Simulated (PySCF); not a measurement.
The same groups moved round the core (quinoline boryl). All species are isolated molecules in the gas phase. One relaxed conformer stands for each flexible species; it need not be the lowest. Strings in code marks are SMILES.

Quantity: electronic energy of isomers of C9H8BN relative to `Bc1cnc2ccccc2c1`, in eV.

Level 1: B3LYP-D3(BJ)/def2-TZVP // B3LYP-D3(BJ)/def2-SVP (PySCF)
Level 2: B3LYP/6-31G* // B3LYP-D3(BJ)/def2-SVP (PySCF)
Level 3: PBE/6-31G* // B3LYP-D3(BJ)/def2-SVP (PySCF)
Level 4: HF/6-31G* // B3LYP-D3(BJ)/def2-SVP (PySCF)

```
species               level 1     level 2  level 3     level 4
-----------------  ----------  ----------  -------  ----------
`Bc1cccc2ncccc12`       0.048       0.055    0.036       0.118
`Bc1cccc2cccnc12`  (withheld)  (withheld)    0.099       0.134
`Bc1ccc2ncccc2c1`       0.028       0.027    0.025  (withheld)
```

Task: Some entries are withheld; supply them.

Result: 
- `Bc1cccc2cccnc12`, level 1: 0.112
- `Bc1cccc2cccnc12`, level 2: 0.108
- `Bc1ccc2ncccc2c1`, level 4: 0.043
